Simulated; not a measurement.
One change: `[AlH2][CH]1N[SiH2]1` becomes `NBC1N[SiH2]1`.

PBE0-D4/def2-TZVP geometries, multiplicity 1. Each molecule was computed in one conformer, which needn't be the lowest.

```tsv
property	`[AlH2][CH]1N[SiH2]1`
HOMO–LUMO gap (B3LYP/def2-TZVPP) / eV	4.87
HOMO–LUMO gap (PBE0/def2-TZVPP) / eV	5.29
HOMO–LUMO gap (PBE/def2-TZVPP) / eV	3.38
HOMO energy (PBE/def2-TZVPP) / eV	-5.27
size of the dipole moment (ωB97M-V/def2-TZVPP) / D	2.01
HOMO energy (B3LYP/def2-TZVPP) / eV	-6.19
```

What does the change do to each property? (Estimate.)

The calculation gave: 
| property | `NBC1N[SiH2]1` | shift |
| --- | --- | --- |
| HOMO–LUMO gap (B3LYP/def2-TZVPP) / eV | 5.80 | 0.93 |
| HOMO–LUMO gap (PBE0/def2-TZVPP) / eV | 6.24 | 0.95 |
| HOMO–LUMO gap (PBE/def2-TZVPP) / eV | 4.21 | 0.83 |
| HOMO energy (PBE/def2-TZVPP) / eV | -5.21 | 0.06 |
| size of the dipole moment (ωB97M-V/def2-TZVPP) / D | 2.32 | 0.31 |
| HOMO energy (B3LYP/def2-TZVPP) / eV | -6.19 | 0.00 |

Dipoles are sizes alone; their direction can turn.

B3LYP here is the variant with VWN-RPA as its local correlation; programs differ in this.

Positive LUMOs are unbound, so they and the gaps depend on the basis.

Wall times of runs on species here (10 to 12 atoms): PBE0-D4/def2-TZVPP single point (2 runs), 2.5 to 3.9 s each on 2 to 4 threads; PBE0-D4/def2-TZVP vibrational analysis, 2.9 min on 2 threads. The processor was Arm Neoverse V2. The hosts were shared with other jobs. The program was a development build.
